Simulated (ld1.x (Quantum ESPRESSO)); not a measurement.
# Cm (Z = 96): one change to an RRKJ potential, before and after

- Element: curium
- Generator: ld1.x (Quantum ESPRESSO) 7.5
- Type: norm-conserving RRKJ (Kleinman–Bylander form)
- Functional: PBE
- Relativity: scalar-relativistic
- Frozen core: [Xe] 4f14 5d10
- Valence charge: 18
- Reference configuration: 5f7 6s2 6p6 6d1 7s2 7p0
- Partial waves: 6p (bound): rc 2.90 bohr; 6d (bound): rc 3.35 bohr; 5f (bound): rc 1.30 bohr; 6s (bound): rc 1.30 bohr
- Local potential: the s channel
- Core correction: none
- rho0: 0.001

Occupied shells without a wave of their own: 7s. They enter only through the test configuration that unscreens the potential.

Change: all radii scaled by about 0.95 (s 1.24, p 2.76, d 3.18, f 1.24 bohr).

Cutoffs: the cutoffs (Ry, on a coarse ladder) from which the occupation-weighted sum of valence levels, in a spherical-Bessel basis at the reference potential, stays within 10 and 1 mRy of its value at 400 Ry; they do not see the model core or the augmentation charge, which bear on the density cutoff. Errors are all-electron minus pseudo energies relative to the spin-unpolarised reference configuration.

Problem. Predict the effect on cutoff, ghosts and configuration errors.

Solution. The potential gets harder (120 Ry and 140 Ry → 120 Ry and 180 Ry); of the 7 tests that both files solve, the error grows in 5 and shrinks in 0 by more than 15 % and 0.3 meV (median size 104.1 → 165.7 meV); neither file shows a bound ghost. A smaller radius makes the pseudo-wave follow the all-electron one further in, where it bends more sharply, so more plane waves are needed. That the errors move this way runs against the usual rule that smaller radii transfer better.

| quantity | base | changed |
| --- | --- | --- |
| cutoff, loose | 120 Ry | 120 Ry |
| cutoff, tight | 140 Ry | 180 Ry |
| loose cutoff by channel (10 mRy a level) | p 12 Ry, d 8 Ry, f 100 Ry, s 55 Ry | p 10 Ry, d 8 Ry, f 110 Ry, s 60 Ry |
| bound ghosts | none | none |
| largest miss of a reference level, eV | 0.08 | 0.09 |
| error for 5f7 6s2 6p6 6d1 7s1 7p0, meV [ΔE 7.14 eV] | -102 | -127 |
| error for 5f7 6s2 6p6 6d1 7s0 7p0, meV [ΔE 19.97 eV] | -261 | -326 |
| error for 5f7 6s2 6p6 6d0 7s0 7p0, meV [ΔE 38.71 eV] | -340 | -434 |
| error for 5f7 6s2 6p6 6d1 7s0 7p1, meV [ΔE 11.62 eV] | -104 | -166 |
| error for 5f6 6s2 6p6 6d0 7s0 7p0, meV [ΔE 77.06 eV] | -266 | -421 |
| error for 5f6 6s2 6p6 6d2 7s2 7p0, meV [ΔE 6.30 eV] | +42 | +48 |
| error for 5f7 6s2 6p6 6d0 7s2 7p1, meV [ΔE 1.35 eV] | +76 | +70 |

Base: The 7s level has no wave, so the channel is fitted at the deeper level alone: the likely source of the large errors. Changed file: The 7s level has no wave, so the channel is fitted at the deeper level alone: the likely source of the large errors.

Two timed runs behind this took 2.8 s of wall time each, on one thread (processor not recorded).
